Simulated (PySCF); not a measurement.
CH4F3GaO, singlet, at a GFN2-xTB geometry (such geometries of metal compounds can be far from the true shape).

Input for PySCF:
```python
from pyscf import gto, scf, solvent

mol = gto.M(
    atom='''
Ga    0.197609   -0.019245    0.516793
F     0.851478    1.571093    0.753619
F     1.308018   -1.300755    0.165797
F    -1.330058   -0.503555    1.159763
C    -1.090186   -0.234112   -2.374885
O    -0.414106    0.516013   -1.362996
H    -1.824891    0.401164   -2.874182
H    -1.598894   -1.053647   -1.869191
H    -0.380972   -0.640373   -3.098299
H     0.067889    1.264951   -1.738240
''',
    basis='6-31g',
    charge=0,
    spin=0,
    verbose=4,
)

mf = scf.RHF(mol)
mf = mf.PCM()
mf.with_solvent.method = 'IEF-PCM'
mf.with_solvent.eps = 4.7113
mf.with_solvent.lebedev_order = 41
mf.kernel()
```

**Question.** What does this run give for the HOMO energy, dipole moment, total energy, Mulliken (on the basis functions themselves) charges in atom order, nuclear repulsion energy, HOMO-LUMO gap?

**Answer.** 
| Item | Result |
|---|---|
| HOMO energy | -14.04 eV |
| dipole moment | 6.51 D |
| total energy | -2336.3925 Eh |
| Mulliken (on the basis functions themselves) charges in atom order | Ga1 1.82, F2 -0.65, F3 -0.65, F4 -0.65, C5 -0.13, O6 -0.89, H7 0.21, H8 0.22, H9 0.21, H10 0.51 |
| nuclear repulsion energy | 532.6428 Eh |
| HOMO-LUMO gap | 16.53 eV |
